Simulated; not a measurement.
C₇H₁₀, SMILES `C=CC(C=C)=CC`, relaxed with RKS PBE0-D4/def2-TZVP from a PBE-D4/def2-SVP geometry. The force threshold is 0.005 eV/Å; the program also tests the step.

Total charge 0; spin multiplicity 1.

Start:

```xyz
17

C    -0.924   -1.915    0.704
C    -0.445   -0.659    0.839
C     0.178    0.178   -0.205
C     0.986   -0.397   -1.293
C     1.492   -1.646   -1.393
C     0.022    1.539   -0.165
C    -0.752    2.307    0.865
H    -0.894   -2.456   -0.254
H    -1.396   -2.429    1.556
H    -0.561   -0.174    1.825
H     1.229    0.322   -2.098
H     2.113   -1.928   -2.256
H     1.331   -2.410   -0.618
H     0.509    2.122   -0.967
H    -1.796    1.940    0.962
H    -0.796    3.385    0.621
H    -0.297    2.220    1.878
```

(1) By how much does the energy fall, and how many steps does the optimiser take? (An estimate is asked.)

(2) Which bonds change most? (Best estimate.)

(3) Give the relaxed structure. (Estimate.)

## Answers

(1) The calculation gave: 11.67 kJ/mol, in 40 steps, 5 of them rejected.

(2) Computed: C3–C6 from 1.370 to 1.346 Å; C7–H15 from 1.111 to 1.089 Å; C1–C2 from 1.351 to 1.330 Å; C4–C5 from 1.352 to 1.331 Å.

(3) The calculation gave: 
```xyz
17

C    -1.038   -1.882    0.564
C    -0.479   -0.702    0.815
C     0.190    0.168   -0.162
C     1.025   -0.391   -1.228
C     1.483   -1.636   -1.339
C     0.076    1.508   -0.094
C    -0.705    2.303    0.888
H    -1.044   -2.317   -0.429
H    -1.531   -2.439    1.351
H    -0.539   -0.319    1.830
H     1.321    0.333   -1.984
H     2.127   -1.911   -2.166
H     1.255   -2.405   -0.612
H     0.603    2.086   -0.851
H    -1.218    1.687    1.625
H    -1.464    2.903    0.374
H    -0.060    3.012    1.417
```

Wall times of runs on this molecule (17 atoms): PBE0-D4/def2-SVP single point, 2.7 s on 2 threads; PBE0-D4/def2-TZVP relaxation, 60 s on one NVIDIA H100 GPU, with 2 threads. The processor was AMD EPYC 7R13. The hosts and some GPUs were shared, so the times are rough. The program was a development build.
